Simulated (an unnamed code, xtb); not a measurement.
Relative energy of two structures of C2H3AlF2Zn

We compare I, a singlet given by its coordinates, with II, `C=[CH][Zn][Al]([F])[F]`, a singlet. Both are isolated molecules in the gas phase, relaxed with PBE0-D3(BJ)/def2-SVP.

I (Å):

```xyz
9

C     0.9553   -0.7095    1.3961
C     0.1302   -0.1832    2.3146
Al    1.0547    0.0399   -0.3825
F     1.6902   -0.8049   -1.6705
F     0.0667    1.3333   -0.7451
Zn    3.3399    1.4756    0.2364
H     1.5636   -1.5749    1.6941
H     0.0424   -0.5865    3.3318
H    -0.5062    0.6821    2.0920
```

Close contacts (Å): C1–C2 1.34, C1–Al3 1.93, Al3–F4 1.67, Al3–F5 1.67, Al3–Zn6 2.77, C1–H7 1.10, C2–H8 1.10, C2–H9 1.10.

II (Å):

```json
{"atom": "C", "x (Å)": "-0.8863", "y (Å)": "-0.1145", "z (Å)": "2.4354"}
{"atom": "C", "x (Å)": "-0.6138", "y (Å)": "-0.1684", "z (Å)": "1.1239"}
{"atom": "Al", "x (Å)": "3.4702", "y (Å)": "0.1373", "z (Å)": "-0.4984"}
{"atom": "F", "x (Å)": "4.4580", "y (Å)": "-1.1886", "z (Å)": "-0.7056"}
{"atom": "F", "x (Å)": "4.1561", "y (Å)": "1.5898", "z (Å)": "-0.9417"}
{"atom": "Zn", "x (Å)": "1.1822", "y (Å)": "-0.0354", "z (Å)": "0.3916"}
{"atom": "H", "x (Å)": "-0.1085", "y (Å)": "0.0098", "z (Å)": "3.1998"}
{"atom": "H", "x (Å)": "-1.9090", "y (Å)": "-0.1915", "z (Å)": "2.8292"}
{"atom": "H", "x (Å)": "-1.4790", "y (Å)": "-0.2953", "z (Å)": "0.4559"}
```

Question: Which of the two would you expect CCSD(T)/def2-SVP + ΔMP2/def2-TZVPP electronic energies to favour?

Answer: Structure I; the calculation gives E(II) − E(I) = +0.370 eV.

Level by level:

| level | geometry | E(II) − E(I) (eV) | departure from the last row (eV) | job, with rough time for the two |
| --- | --- | --- | --- | --- |
| PBE0-D3(BJ)/def2-SVP | PBE0-D3(BJ)/def2-SVP | +0.233 | −0.137 | optimisation, 1.7 min |
| HF/def2-SVP | PBE0-D3(BJ)/def2-SVP | +0.285 | −0.086 | part of the CCSD(T) run |
| MP2/def2-SVP | PBE0-D3(BJ)/def2-SVP | +0.133 | −0.237 | part of the CCSD(T) run |
| CCSD(T)/def2-SVP | PBE0-D3(BJ)/def2-SVP | +0.292 | −0.078 | single point |
| CCSD(T)/def2-SVP + ΔMP2/def2-TZVPP | PBE0-D3(BJ)/def2-SVP | +0.370 |  | single point, 99 s |

None of the levels shown reverses the order. The largest departure from CCSD(T)/def2-SVP + ΔMP2/def2-TZVPP is that of MP2/def2-SVP, 0.237 eV. A small imaginary or near-zero mode remains, so no thermal terms are given. Levels run at GFN2-xTB geometries aren't shown. The last row adds to CCSD(T) the change of the MP2 difference between the two basis sets, here +0.078 eV.

The correlated steps freeze 14 core orbitals; the last core shell of Zn is correlated, in a basis made for valence electrons. Programs: unnamed code; the last row on 2 threads of Arm Neoverse V1 on a shared host.

Timing: 14 timed runs behind this (inputs of 9 atoms), on 2 threads of Arm Neoverse V1. The machines were shared with other jobs. The unnamed code was a development build.
